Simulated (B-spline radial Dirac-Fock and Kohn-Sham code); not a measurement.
**Elastic scattering of 7.6 keV positrons by neutral bohrium**

The computed values come from a radial atomic solver: relativistic (Dirac) partial waves in the static field of the Dirac-Fock atom, without polarisation or absorption potentials.

```csv
θ (°),dσ/dΩ (a₀²/sr)
0,372
0.5,355
1,309
2,192
4,58.9
8,9.40
12,2.88
16,1.27
24,0.405
32,0.172
45,0.0607
60,0.0254
75,0.0133
90,0.00815
105,0.00557
120,0.00415
135,0.00333
150,0.00286
165,0.00262
180,0.00254
```

The total elastic cross section is 4.40 a₀², the first transport cross section 0.153 a₀² and the second, weighted with (3/2) sin²θ, 0.315 a₀². The mean deflection is ⟨1 − cos θ⟩ = 0.0347, and 0.65 % of the collisions scatter beyond 90°.

Phase shifts modulo π (rad) for κ = −1 to −5: 0.811, -1.158, -0.303, 0.325, 0.799.
